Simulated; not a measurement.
Reactions of CH3NO2Zn (`OC(O)=[N][ZnH]`).

Gas-phase electronic energies from the program, PBE0-D4/def2-TZVP geometries. CCSD(T)/CBS is the MP2 limit (def2-TZVPP, def2-QZVPP) plus CCSD(T) − MP2 in def2-TZVPP, frozen cores. This one scheme is used for every species, atoms too. For atomizations the MP2-based limit and the directly extrapolated one differ by several kJ/mol either way, and by 10 to 25 for some Ge, Se and Sn compounds, so smaller differences from it don't rank the levels. DFT in def2-TZVPP. No spin–orbit coupling; open shells (•) take unrestricted orbitals. Spin–orbit coupling would lower the free atoms: a little for C, O. Elements past krypton have def2 core potentials. For Te outer-core shells are correlated without core-valence functions, so the limit isn't a true one: a few kJ/mol of doubt a bond, and 10 to 20 or more in all where bonds break to atoms. Scalar relativity is left out up to krypton. One conformer a species, not always the lowest. Close contacts that the SMILES don't draw, and that count in the energies: Te···Zn 3.02 Å in `[ZnH][S][SiH2][TeH]`; Zn···S 2.78 Å in `SC[O][ZnH]`.

| reaction | CCSD(T)/def2-SVP (kJ/mol) | r2SCAN-D4 (kJ/mol) | LDA (SPW92) (kJ/mol) | B97M-V (kJ/mol) |
| --- | --- | --- | --- | --- |
| `OC(O)=[N][ZnH]` + `S[SiH2][TeH]` → `[ZnH][S][SiH2][TeH]` + `N=C(O)O` | -83 | -93 | -90 | -92 |
| `OC(O)=[N][ZnH]` + `CNC=O` → `C[N]([ZnH])C=O` + `N=C(O)O` | 2 | 12 | 18 | 8 |
| `OC(O)=[N][ZnH]` + `OCS` → `SC[O][ZnH]` + `N=C(O)O` | -48 | -46 | -42 | -46 |
| `OC(O)=[N][ZnH]` + `OC(F)F` → `FC(F)[O][ZnH]` + `N=C(O)O` | -48 | -37 | -26 | -42 |
| `OC(O)=[N][ZnH]` → C• + 3 H• + N• + 2 O• + Zn (atom) | 2594 | 2829 | 3401 | 2795 |
| `OC(O)=[N][ZnH]` + silanol → `[SiH3][O][ZnH]` + `N=C(O)O` | -51 | -36 | -27 | -42 |
| `OC(O)=[N][ZnH]` + H₂ → `O/C=[N]/[ZnH]` + H₂O | -23 | -26 | -18 | -32 |
| `OC(O)=[N][ZnH]` + H₂ → `[ZnH2]` + `N=C(O)O` | 19 | 24 | 23 | 6 |

(1) Give the CCSD(T)/CBS values in the same order. (An estimate is asked.)

Largest T1 diagnostic: 0.017, for Zn (atom).

Answers

(1) The program gave: -98, 6, -41, -39, 2794, -41, -45, 24 kJ/mol.

Wall times of runs on species here (2 to 10 atoms): CCSD(T)/def2-QZVPP single point (2 runs), 0.15 to 1.4 s each on 2 threads; PBE0-D4/def2-TZVPP single point (16 runs), 0.05 to 4.7 s each on 2 to 4 threads; r2SCAN-D4/def2-TZVPP single point (16 runs), 0.2 to 7 s each on 2 to 4 threads; MP2/def2-QZVPP single point (6 runs), 4.3 to 19 s each on 2 threads; CCSD(T)/def2-TZVPP single point (8 runs), 0.1 to 85 s each on 2 threads; PBE0-D4/def2-TZVP vibrational analysis (16 runs), 0.15 s to 2.9 min each on 2 to 4 threads. They ran on various AMD EPYC, Arm Neoverse and Intel Xeon processors (where recorded). Some hosts were shared, and the program was a development build.
